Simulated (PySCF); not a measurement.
**Calculated NMR data**

[PySCF: structure optimised with GFN2-xTB; couplings computed with B3LYP/pcJ-1; NMR shieldings at PBE0/pcSseg-1/GIAO; isolated molecule; rapidly exchanging positions averaged; a single conformation; non-relativistic Hamiltonian]

References, each an isolated molecule treated in the same way: ¹H (31.72 ppm) and ¹³C (186.93 ppm) vs TMS. Multiplet labels drop J under 1 Hz and among equivalent protons, and merge close values. Unscaled 3J(H,H) run several per cent high. Where no couplings were computed, multiplicities follow the n + 1 count of equivalent neighbours, and m marks all less simple cases (inequivalent or close neighbours, rings, F or P nearby). Shifts are as computed. Against solution values, carbons near 30 ppm lie about +3 ppm off and those near 130 ppm about +5 ppm; carbons on Cl a further +6 ppm. Of 1211 compounds with measured shifts, 218 miss one by over three times the rms of a fit or turn the order of signals round; such compounds aren't used in these exercises. Carbons bonded to Cl come out too deshielded. OH and NH positions are gas-phase values without hydrogen bonding to other molecules.

Compound 1 (C4H5ClO2Si). ¹H NMR (400 MHz, computed): δ 6.53 (d, 1H), 5.28 (d, 1H), 5.18 (d, 1H), 2.19 (br s, 1H), 1.99 (d, 1H). ¹³C{¹H} NMR (computed): δ 147.2 (CH), 107.0 (CH), 100.6 (CH), 90.8 (C). Structure: SMILES C#C[Si@H](O)O/C=C\Cl.

Compound 2 (C2H3N3). ¹H NMR (400 MHz, computed): δ 11.21 (br s, 1H), 7.89 (d, J = 1.3 Hz, 1H), 7.71 (d, J = 1.3 Hz, 1H). ¹³C{¹H} NMR (computed): δ 136.1, 126.9. Structure: `n1[nH]ccn1`.

Wall-clock times: PBE0/pcSseg-1 NMR shielding (2 runs, 8 to 13 atoms), 16 to 43 s each; B3LYP/pcJ-1 indirect spin-spin coupling (8 atoms), 38 s. They ran on one thread (processor not recorded). This isn't a like-for-like benchmark.
